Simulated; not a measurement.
Es LXXIX, 21 electrons, occupied as [Ar] 3d2 4d1 (not the ground configuration).

Calculated with a radial shooting solver on a logarithmic mesh with Libxc functionals: scalar-relativistic Kohn-Sham, PBE, spin-polarised, spherical densities, finite nucleus; open shells are filled with parallel spins first (spin-orbit coupling, left out, can overturn this in heavy ions); Fermi nuclear charge, rms radius 5.85 fm (estimated from 0.836 A^(1/3) + 0.57 fm).

Energy parts (hartree):
| part | energy |
|---|---|
| total | -26315.2159 |
| kinetic | 33365.7057 |
| electron-nucleus | -61975.1345 |
| Hartree | 2577.9395 |
| exchange-correlation | -283.7266 |

Orbitals (lengths in bohr, moments of r in powers of bohr; <r^-3> diverges for s and p1/2):
orbital,occ.,eigenvalue (hartree),<r^-3>
1s up,1,-5357.115,-
1s down,1,-5357.107,-
2s up,1,-1226.713,-
2s down,1,-1226.092,-
2p up,3,-1037.988,66190
2p down,3,-1037.434,66270
3s up,1,-471.9586,-
3s down,1,-471.1474,-
3p up,3,-418.5696,18720
3p down,3,-417.7814,18670
3d up,2,-383.5773,1983
3d down,0,-382.5882,1981
4d up,1,-208.6350,791.1
4d down,0,-207.9329,792.2

The highest occupied level is 4d up at -5677.2 eV. The configuration is held as typed, so some empty levels lie below it. The electron density at the nucleus is 1.247e+07 e/bohr^3 (large components only).

The run behind this took 0.14 s on one thread (processor not recorded).
